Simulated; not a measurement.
Species: Ag12+. Configuration: [Ar] 3d10 4s2 4p5.

Method: Dirac Kohn-Sham, XLYP, spin-unpolarised, spherical densities, finite nucleus; open shells fill j = l - 1/2 first; Fermi nuclear charge, rms radius 4.5454 fm; computed with a radial shooting solver on a logarithmic mesh with Libxc functionals.

Energy parts (hartree):
total: -5271.44556
kinetic: 5519.89600
electron-nucleus: -12440.74506
Hartree: 1790.86020
exchange-correlation: -141.45670

Orbitals (lengths in bohr, moments of r in powers of bohr):
| orbital | occ. | eigenvalue (hartree) | <r> | <r^4> | small-component weight |
|---|---|---|---|---|---|
| 1s1/2 | 2 | -940.2734 | 0.03111 | 4.450e-06 | 2.96e-02 |
| 2s1/2 | 2 | -146.7490 | 0.1345 | 0.0007882 | 6.21e-03 |
| 2p1/2 | 2 | -137.0874 | 0.1141 | 0.0005132 | 6.22e-03 |
| 2p3/2 | 4 | -130.6379 | 0.1191 | 0.0005915 | 5.97e-03 |
| 3s1/2 | 2 | -34.55463 | 0.3667 | 0.03622 | 1.76e-03 |
| 3p1/2 | 2 | -30.71706 | 0.3580 | 0.03564 | 1.71e-03 |
| 3p3/2 | 4 | -29.56538 | 0.3688 | 0.03983 | 1.64e-03 |
| 3d3/2 | 4 | -22.79550 | 0.3402 | 0.03510 | 1.53e-03 |
| 3d5/2 | 6 | -22.56153 | 0.3436 | 0.03634 | 1.51e-03 |
| 4s1/2 | 2 | -12.01077 | 0.8384 | 0.8863 | 5.42e-04 |
| 4p1/2 | 2 | -10.68133 | 0.8683 | 1.050 | 5.02e-04 |
| 4p3/2 | 3 | -10.43034 | 0.8875 | 1.143 | 4.87e-04 |

The highest occupied level is 4p3/2 at -283.82 eV. The electron density at the nucleus is 1.459e+05 e/bohr^3. For comparison, the ionisation energy in NIST's Atomic Spectra Database is 294 eV (theoretical). In exact Kohn-Sham theory the highest level is minus the ionisation energy, but local and semilocal functionals leave it too shallow, through self-interaction and a potential that decays too fast; potentials with the right tail come closer.

Beside tabulated values, note that spin-unpolarised runs miss the spin-polarisation part of the exchange energy of open shells.

Time and hardware: the calculation behind this took 0.09 s of wall time on one thread (processor not recorded).
